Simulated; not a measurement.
All-electron atom: Rf10+ in [Rn] 5f8.

Calculated with a radial shooting solver on a logarithmic mesh with Libxc functionals: Dirac Kohn-Sham, PBE, spin-unpolarised, spherical densities, finite nucleus; open shells fill j = l - 1/2 first; Fermi nuclear charge, rms radius 5.95 fm (estimated from 0.836 A^(1/3) + 0.57 fm).

Energy parts (hartree):
total: -38684.6375
kinetic: 51333.7217
electron-nucleus: -102928.3287
Hartree: 13508.0930
exchange-correlation: -598.1236

Orbitals (lengths in bohr, moments of r in powers of bohr; r(90%) holds 90 % of the orbital's charge):
| orbital | occ. | eigenvalue (hartree) | r(90%) | small-component weight |
|---|---|---|---|---|
| 1s1/2 | 2 | -5780.720 | 0.0212 | 1.71e-01 |
| 2s1/2 | 2 | -1139.520 | 0.0741 | 4.13e-02 |
| 2p1/2 | 2 | -1106.078 | 0.0632 | 4.17e-02 |
| 2p3/2 | 4 | -841.8218 | 0.0792 | 3.32e-02 |
| 3s1/2 | 2 | -303.5385 | 0.180 | 1.44e-02 |
| 3p1/2 | 2 | -287.6734 | 0.172 | 1.44e-02 |
| 3p3/2 | 4 | -224.8732 | 0.202 | 1.19e-02 |
| 3d3/2 | 4 | -199.9910 | 0.179 | 1.18e-02 |
| 3d5/2 | 6 | -188.3275 | 0.187 | 1.12e-02 |
| 4s1/2 | 2 | -87.59859 | 0.374 | 5.49e-03 |
| 4p1/2 | 2 | -80.07186 | 0.374 | 5.40e-03 |
| 4p3/2 | 4 | -62.70670 | 0.429 | 4.43e-03 |
| 4d3/2 | 4 | -50.89323 | 0.429 | 4.20e-03 |
| 4d5/2 | 6 | -47.88706 | 0.444 | 3.99e-03 |
| 4f5/2 | 6 | -32.34015 | 0.432 | 3.64e-03 |
| 4f7/2 | 8 | -31.48464 | 0.439 | 3.55e-03 |
| 5s1/2 | 2 | -25.76077 | 0.737 | 1.98e-03 |
| 5p1/2 | 2 | -22.54710 | 0.760 | 1.88e-03 |
| 5p3/2 | 4 | -17.81730 | 0.871 | 1.51e-03 |
| 5d3/2 | 4 | -13.07991 | 0.949 | 1.30e-03 |
| 5d5/2 | 6 | -12.36656 | 0.984 | 1.22e-03 |
| 6s1/2 | 2 | -8.58758 | 1.47 | 6.10e-04 |
| 6p1/2 | 2 | -7.43745 | 1.57 | 5.44e-04 |
| 5f5/2 | 6 | -6.87625 | 1.22 | 8.50e-04 |
| 5f7/2 | 2 | -6.73519 | 1.24 | 8.24e-04 |
| 6p3/2 | 4 | -6.32868 | 1.79 | 4.31e-04 |
| 6d3/2 | 0 | -4.78991 | 2.09 | 3.29e-04 |
| 6d5/2 | 0 | -4.64426 | 2.15 | 3.13e-04 |
| 7s1/2 | 0 | -4.09603 | 2.70 | 2.24e-04 |
| 7p1/2 | 0 | -3.66033 | 2.89 | 2.02e-04 |
| 7p3/2 | 0 | -3.29134 | 3.18 | 1.76e-04 |
| 6f5/2 | 0 | -3.08642 | 2.82 | 2.03e-04 |
| 6f7/2 | 0 | -3.05953 | 2.85 | 2.00e-04 |

The highest occupied level is 6p3/2 at -172.21 eV. For comparison, the ionisation energy in NIST's Atomic Spectra Database is 193 eV (theoretical). In exact Kohn-Sham theory the highest level is minus the ionisation energy, but local and semilocal functionals leave it too shallow, through self-interaction and a potential that decays too fast; potentials with the right tail come closer. Summed over all electrons, <r^2> = 30.13 bohr^2, which gives a Langevin (diamagnetic) susceptibility term of -23.9 x 10^-6 cm^3/mol.

Beside tabulated values, note that spin-unpolarised runs miss the spin-polarisation part of the exchange energy of open shells.

Run time: the run behind this took 0.15 s (wall time) on one thread (processor not recorded).
